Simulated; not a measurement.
The gradient vanishes at this geometry of GeH3(tBu) (point group C3v).

```xyz
17

Ge     0.7470     1.6660     0.2641
C     -0.0555    -0.1238    -0.0196
C     -0.2762    -0.7883     1.3356
C      0.8962    -0.9653    -0.8640
C     -1.3883     0.0397    -0.7432
H      2.0983     1.5375     0.9957
H      0.9846     2.3673    -1.0885
H     -0.1917     2.5450     1.1150
H     -0.7203    -1.7822     1.2002
H      0.6618    -0.9201     1.8823
H     -0.9554    -0.2091     1.9675
H      1.8639    -1.1023    -0.3732
H      1.0768    -0.5156    -1.8444
H      0.4693    -1.9617    -1.0330
H     -1.2655     0.5144    -1.7208
H     -2.0955     0.6401    -0.1640
H     -1.8495    -0.9417    -0.9098
```
Charge 0, spin multiplicity 1.

Question: Minimum or saddle, according to PBE0/def2-TZVP, restricted?

Answer: Minimum. Harmonic wavenumbers (cm⁻¹): 123, 205, 205, 238, 277, 279, 279, 360, 361, 547, 557, 558, 820, 844, 880, 880, 959, 961, 961, 1037, 1037, 1217, 1236, 1236, 1392, 1392, 1420, 1472, 1475, 1475, 1496, 1496, 1504, 2128, 2136, 2136, 3018, 3018, 3023, 3087, 3087, 3090, 3110, 3113, 3113. The multiplicity was held at 1, as befits a saturated closed-shell molecule.
